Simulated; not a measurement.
Molecule: N-dibromoboranyl-N-methylmethanamine, C₂H₆BBr₂N, net charge 0, singlet state. SMILES: CN(B(Br)Br)C

Atoms: C1, N2, C3, B4, Br5, Br6, H7, H8, H9, H10, H11, H12. Bonds: C1-N2, C1-H7, C1-H8, C1-H9, N2-C3, N2-B4, C3-H10, C3-H11, C3-H12, B4-Br5, B4-Br6.

Optimised bond lengths (Å) and angles (degrees) at several levels: SVWN5/def2-TZVP with the program; r2SCAN/def2-TZVP with the program; B3LYP-D3(BJ)/def2-TZVP with the program; PBE0/def2-TZVP with the program; wB97X-V/def2-TZVP with the program.

```json
[
 {"coordinate": "C1-N2", "SVWN5/def2-TZVP": "1.438", "r2SCAN/def2-TZVP": "1.458", "B3LYP-D3(BJ)/def2-TZVP": "1.460", "PBE0/def2-TZVP": "1.450", "wB97X-V/def2-TZVP": "1.459"},
 {"coordinate": "C1-H7", "SVWN5/def2-TZVP": "1.106", "r2SCAN/def2-TZVP": "1.095", "B3LYP-D3(BJ)/def2-TZVP": "1.093", "PBE0/def2-TZVP": "1.095", "wB97X-V/def2-TZVP": "1.096"},
 {"coordinate": "C1-H9", "SVWN5/def2-TZVP": "1.098", "r2SCAN/def2-TZVP": "1.086", "B3LYP-D3(BJ)/def2-TZVP": "1.084", "PBE0/def2-TZVP": "1.086", "wB97X-V/def2-TZVP": "1.087"},
 {"coordinate": "N2-C3", "SVWN5/def2-TZVP": "1.438", "r2SCAN/def2-TZVP": "1.458", "B3LYP-D3(BJ)/def2-TZVP": "1.460", "PBE0/def2-TZVP": "1.450", "wB97X-V/def2-TZVP": "1.459"},
 {"coordinate": "N2-B4", "SVWN5/def2-TZVP": "1.386", "r2SCAN/def2-TZVP": "1.390", "B3LYP-D3(BJ)/def2-TZVP": "1.385", "PBE0/def2-TZVP": "1.386", "wB97X-V/def2-TZVP": "1.387"},
 {"coordinate": "B4-Br5", "SVWN5/def2-TZVP": "1.918", "r2SCAN/def2-TZVP": "1.938", "B3LYP-D3(BJ)/def2-TZVP": "1.946", "PBE0/def2-TZVP": "1.934", "wB97X-V/def2-TZVP": "1.936"},
 {"coordinate": "N2-C1-H7", "SVWN5/def2-TZVP": "110.2", "r2SCAN/def2-TZVP": "109.8", "B3LYP-D3(BJ)/def2-TZVP": "109.9", "PBE0/def2-TZVP": "110.1", "wB97X-V/def2-TZVP": "109.8"},
 {"coordinate": "N2-C1-H9", "SVWN5/def2-TZVP": "110.6", "r2SCAN/def2-TZVP": "110.8", "B3LYP-D3(BJ)/def2-TZVP": "110.9", "PBE0/def2-TZVP": "110.9", "wB97X-V/def2-TZVP": "111.0"}
]
```
